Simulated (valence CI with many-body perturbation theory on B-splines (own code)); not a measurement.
# Forbidden lines of Bk91+

Level of theory: relativistic CI+MBPT: four valence electrons over a frozen Dirac-Fock core [He], a basis of 11 s, 11 p, 10 d, 8 f, 5 g, 2 h functions for each j, with the one-electron correlation potential Σ1 (screened to all orders), the two-electron term Σ2, the three-electron term Σ3, Breit, model QED; selected single and double excitations, second order for the rest, scaled by the run's own slope (own B-spline code, finite nucleus).

The last digits are not significant, and no measured levels were compared; by estimate large intervals hold to a few tenths of a per cent, small ones and those within an open d or f shell to about a per cent. Among the levels kept, up to 990 cm⁻¹ of a level comes from second order outside the variational space, and about a tenth of that is noise between levels of different J, which matters for small intervals.

Lines 51 to 96 of 96 in falling wavelength, among levels below 2188.1 Ry, chosen from the decays that carry over 1 % of a level's rate. Wavelengths and rates use the calculated energies. Electric multipoles are in the length gauge, E1 and E2 with the static RPA response of the core. Weak lines are less certain than strong ones. Lines between different terms over intervals too small for the method are left out, as are lines whose strength nearly cancels. The highest levels of a list are the least certain.

Levels are named by their leading jj configuration (3d3/2^4 stands for four electrons in 3d with j = 3/2), which in mixed levels can hold well under half, so a name can repeat and another be missing. Letters in brackets count levels of one name in rising energy.

| λ vac (Å) | Upper | Lower | Type | A (s⁻¹) | Branch % |
| --- | --- | --- | --- | --- | --- |
| 0.5607 | (2s^2 2p3/2 3p3/2) J=3 | (2s^2 2p1/2 2p3/2) J=2 | M1 | 5.69e+11 | 1.0 |
| 0.5606 | (2s^2 2p3/2 3p3/2) J=1 | (2s^2 2p1/2 2p3/2) J=2 | E2 | 1.08e+13 | 9.0 |
| 0.5606 | (2s^2 2p3/2 3d5/2) J=4 | (2s 2p1/2^2 2p3/2) J=2 | E2 | 1.25e+12 | 25.2 |
| 0.5603 | (2s^2 2p3/2 3p3/2) J=3 | (2s^2 2p1/2 2p3/2) J=1 | E2 | 6.04e+12 | 10.7 |
| 0.5595 | (2s^2 2p3/2 3p3/2) J=2 | (2s^2 2p1/2 2p3/2) J=2 | E2 | 6.87e+12 | 12.0 |
| 0.5591 | (2s^2 2p3/2 3p3/2) J=2 | (2s^2 2p1/2 2p3/2) J=1 | E2 | 3.00e+12 | 5.2 |
| 0.5584 | (2s^2 2p3/2 3p3/2) J=0 | (2s^2 2p1/2 2p3/2) J=2 | E2 | 1.18e+13 | 13.8 |
| 0.5517 | (2s 2p1/2 2p3/2 3d5/2) J=5 | (2s 2p1/2^2 2p3/2) J=2 | E3 | 1.66e+11 | 11.4 |
| 0.5515 | (2s 2p1/2 2p3/2 3p3/2) J=4 | (2s^2 2p1/2 2p3/2) J=2 | M2 | 4.36e+11 | 1.1 |
| 0.5493 | (2s 2p1/2 2p3/2 3d3/2) J=2 [a] | (2s^2 2p1/2 2p3/2) J=1 | E2 | 2.01e+13 | 1.1 |
| 0.5492 | (2p1/2^2 2p3/2 3d3/2) J=2 | (2s 2p1/2^2 2p3/2) J=1 | E2 | 2.20e+13 | 2.7 |
| 0.5490 | (2s 2p1/2 2p3/2 3d3/2) J=3 [a] | (2s^2 2p1/2 2p3/2) J=1 | E2 | 3.37e+13 | 2.2 |
| 0.5490 | (2p1/2^2 2p3/2 3d3/2) J=3 | (2s 2p1/2^2 2p3/2) J=1 | E2 | 3.49e+13 | 8.2 |
| 0.5490 | (2s^2 2p3/2 3d5/2) J=4 | (2s^2 2p1/2 2p3/2) J=2 | M2 | 3.63e+11 | 7.3 |
| 0.5490 | (2s^2 2p3/2 3d5/2) J=4 | (2s^2 2p1/2 2p3/2) J=2 | E3 | 6.82e+10 | 1.4 |
| 0.5486 | (2s 2p1/2^2 3d3/2) J=2 | (2s^2 2p1/2^2) J=0 | E2 | 4.94e+13 | 5.6 |
| 0.5486 | (2s^2 2p3/2 3d5/2) J=4 | (2s^2 2p1/2 2p3/2) J=1 | E3 | 1.21e+11 | 2.4 |
| 0.5485 | (2s 2p1/2 2p3/2 3d3/2) J=4 | (2s^2 2p1/2 2p3/2) J=2 | E2 | 4.70e+13 | 18.6 |
| 0.5481 | (2s 2p1/2^2 4p3/2) J=2 | (2s 2p1/2^2 2p3/2) J=1 | E2 | 1.93e+12 | 1.2 |
| 0.5460 | (2p1/2^2 2p3/2 3d3/2) J=2 | (2s 2p1/2^2 2p3/2) J=2 | E2 | 4.80e+13 | 5.9 |
| 0.5459 | (2s 2p1/2 2p3/2 3d3/2) J=2 [c] | (2s^2 2p1/2 2p3/2) J=2 | E2 | 1.54e+13 | 1.6 |
| 0.5459 | (2s 2p1/2 2p3/2 3d3/2) J=3 [c] | (2s^2 2p1/2 2p3/2) J=2 | E2 | 2.17e+13 | 3.9 |
| 0.5458 | (2p1/2^2 2p3/2 3d3/2) J=3 | (2s 2p1/2^2 2p3/2) J=2 | E2 | 3.24e+13 | 7.6 |
| 0.5456 | (2p1/2^2 2p3/2 3d3/2) J=1 | (2s 2p1/2^2 2p3/2) J=2 | E2 | 6.26e+13 | 3.9 |
| 0.5455 | (2s 2p1/2 2p3/2 3d3/2) J=2 [c] | (2s^2 2p1/2 2p3/2) J=1 | E2 | 2.25e+13 | 2.3 |
| 0.5455 | (2s 2p1/2 2p3/2 3d3/2) J=3 [c] | (2s^2 2p1/2 2p3/2) J=1 | E2 | 7.81e+12 | 1.4 |
| 0.5453 | (2p1/2^2 2p3/2 3d3/2) J=0 | (2s 2p1/2^2 2p3/2) J=2 | E2 | 6.73e+13 | 23.6 |
| 0.5452 | (2s 2p1/2 2p3/2 3d3/2) J=1 [c] | (2s^2 2p1/2 2p3/2) J=1 | E2 | 4.06e+13 | 1.9 |
| 0.5415 | (2s 2p1/2^2 4f7/2) J=3 | (2s 2p1/2^2 2p3/2) J=1 | E2 | 1.85e+13 | 1.6 |
| 0.5414 | (2s 2p1/2 2p3/2 3d5/2) J=4 [a] | (2s^2 2p1/2 2p3/2) J=2 | E2 | 3.17e+12 | 2.9 |
| 0.5403 | (2p1/2^2 2p3/2 3d5/2) J=2 | (2s 2p1/2^2 2p3/2) J=1 | E2 | 4.45e+13 | 1.3 |
| 0.5402 | (2s 2p1/2 2p3/2 3d5/2) J=2 [a] | (2s^2 2p1/2 2p3/2) J=1 | E2 | 4.75e+13 | 1.2 |
| 0.5395 | (2s 2p1/2 2p3/2 3d5/2) J=1 [a] | (2s^2 2p1/2 2p3/2) J=1 | E2 | 7.54e+13 | 1.7 |
| 0.5395 | (2s 2p1/2^2 3d5/2) J=2 | (2s^2 2p1/2^2) J=0 | E2 | 8.67e+13 | 1.8 |
| 0.5393 | (2s 2p1/2 2p3/2 3d5/2) J=2 [b] | (2s^2 2p1/2 2p3/2) J=2 | E2 | 7.58e+13 | 1.8 |
| 0.5393 | (2p1/2^2 2p3/2 3d5/2) J=1 | (2s 2p1/2^2 2p3/2) J=1 | E2 | 6.19e+13 | 1.2 |
| 0.5389 | (2s 2p1/2 2p3/2 3d5/2) J=1 [b] | (2s^2 2p1/2 2p3/2) J=2 | E2 | 7.88e+13 | 1.7 |
| 0.5386 | (2s 2p1/2 2p3/2 3d5/2) J=0 | (2s^2 2p1/2 2p3/2) J=2 | E2 | 8.66e+13 | 1.7 |
| 0.5386 | (2s 2p1/2^2 4f7/2) J=4 | (2s 2p1/2^2 2p3/2) J=2 | E2 | 7.80e+13 | 12.8 |
| 0.5383 | (2s^2 2p1/2 4f7/2) J=3 | (2s^2 2p1/2 2p3/2) J=2 | E2 | 1.08e+13 | 1.5 |
| 0.5382 | (2s^2 2p1/2 4f7/2) J=4 | (2s^2 2p1/2 2p3/2) J=2 | E2 | 7.68e+13 | 9.7 |
| 0.5379 | (2s^2 2p1/2 4f7/2) J=3 | (2s^2 2p1/2 2p3/2) J=1 | E2 | 6.97e+13 | 9.5 |
| 0.5375 | (2p1/2^2 2p3/2 3d5/2) J=4 | (2s 2p1/2^2 2p3/2) J=2 | E2 | 2.51e+13 | 3.9 |
| 0.4431 | (2s^2 2p1/2 4p3/2) J=2 | (2s^2 2p1/2^2) J=0 | E2 | 3.47e+12 | 1.9 |
| 0.4397 | (2s^2 2p1/2 4f5/2) J=2 | (2s^2 2p1/2^2) J=0 | E2 | 3.09e+13 | 2.5 |
| 0.4355 | (2s 2p1/2^2 4d3/2) J=2 | (2s^2 2p1/2^2) J=0 | E2 | 1.08e+13 | 1.6 |

The run behind this needed 98 s of wall time on one thread of Arm Neoverse V1. The host was shared with other jobs, which can slow a run.
